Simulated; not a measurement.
Values are calculated unless marked as measured or tabulated.
Bk+, configuration [Rn] 5f9 7s1. Level of theory: scalar-relativistic Kohn-Sham, SOGGA, spin-unpolarised, spherical densities, point nucleus (a radial shooting solver on a logarithmic mesh with Libxc functionals).

Radial electron density D(r) = 4 pi r^2 rho(r):

```
   r/bohr * D(r) (the largest magnitude, 193, reaches the edge; | marks zero)
0.0009955 |       *
 0.001178 |         *
 0.001382 |           *
 0.001635 |              *
 0.001918 |                 *
 0.002269 |                    *
 0.002684 |                       *
  0.00315 |                           *
 0.003727 |                              *
 0.004373 |                                  *
 0.005173 |                                     *
 0.006071 |                                       *
 0.007181 |                                        *
 0.008427 |                                       *
 0.009969 |                                      *
  0.01179 |                                     *
  0.01384 |                                   *
  0.01637 |                                  *
  0.01921 |                                    *
  0.02273 |                                        *
  0.02667 |                                             *
  0.03155 |                                                   *
  0.03702 |                                                      *
  0.04379 |                                                     *
   0.0518 |                                                 *
  0.06079 |                                            *
  0.07191 |                                           *
  0.08439 |                                              *
  0.09983 |                                                   *
   0.1172 |                                                    *
   0.1386 |                                              *
   0.1626 |                                     *
   0.1924 |                                 *
   0.2276 |                                    *
   0.2671 |                                       *
   0.3159 |                                   *
   0.3707 |                         *
   0.4386 |                *
   0.5146 |             *
   0.6088 |            *
   0.7144 |           *
   0.8451 |         *
   0.9997 |      *
    1.173 |    *
    1.388 |   *
    1.629 |  *
    1.927 | *
    2.261 |*
    2.674 *
    3.138 *
    3.713 *
    4.392 *
    5.154 *
    6.097 *
    7.154 *
    8.463 *
    9.932 *
```

D(r) has 4 maxima, at r = 0.00766, 0.0392, 0.111, 0.269 bohr, and minima at 0.0159, 0.0691, 0.192 bohr, inside which lie 1.83, 10.76, 30.16 electrons.

Time and hardware: the calculation behind this needed 0.23 s of wall time on one thread of Arm Neoverse V2. The host was shared with other jobs.
